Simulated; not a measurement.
# Which method gave which barrier?

Saddle point of CH$_{5}$BO$_{2}$, closed shell (CH₅BO₂ ([CH3][O][BH][OH]) → CH₄O ([CH3][OH]) + BHO ([BH][O]) (still joined by a long B–O bond); bonds formed: O2–H5; bonds broken: O4–H5; bonds weakened to dative contacts: B1–O2), PBE0-D4/def2-TZVP structure:

B1  (-1.320, 0.207, 0.507)
O2  (0.222, 0.318, 0.510)
C3  (1.039, -0.449, -0.375)
O4  (-1.645, 1.403, 0.178)
H5  (-0.231, 1.299, 0.171)
H6  (-1.816, -0.841, 0.776)
H7  (2.065, -0.094, -0.288)
H8  (0.696, -0.348, -1.407)
H9  (0.990, -1.494, -0.071)
(Å)

Computed with an electronic-structure code (basis: def2-TZVPP, with def2-QZVPP for the basis limit); correlated methods freeze the cores. B3LYP uses VWN-RPA correlation. Extrapolation: Hartree–Fock as exp(−7.88 √X), correlation as X^−2.97. Four methods, as single points on the PBE0-D4 structures, gave these electronic barriers from the start structure: 44.97, 50.66, 52.12, 65.92 kcal/mol.

(1) The methods were, in alphabetical order, B3LYP-D4, HF, MP2, SPW92. Which gave which? (Judge from chemistry; the calculation decides.)

The T1 diagnostic stays at or below 0.017.

Answers

(1) Computed: SPW92 44.97; MP2 50.66; B3LYP-D4 52.12; HF 65.92 kcal/mol. For comparison, CCSD(T) at an estimated basis limit (MP2 extrapolated from triple and quadruple zeta, plus CCSD(T) − MP2 in triple zeta) gives 52.59 kcal/mol.

Labels in which every atom is bracketed show which atoms are joined, not bond orders.

For scale, one of the runs: CCSD(T)/def2-TZVPP, 194 basis functions, launched by `dft run in.yaml --threads 2 --pin off --events-out ev --progress --plain --max-ram 4352MiB`. The run took 48 s on 2 CPU threads of an Intel Xeon Platinum 8175M (shared host), with 2.4 GiB of host memory at its peak.
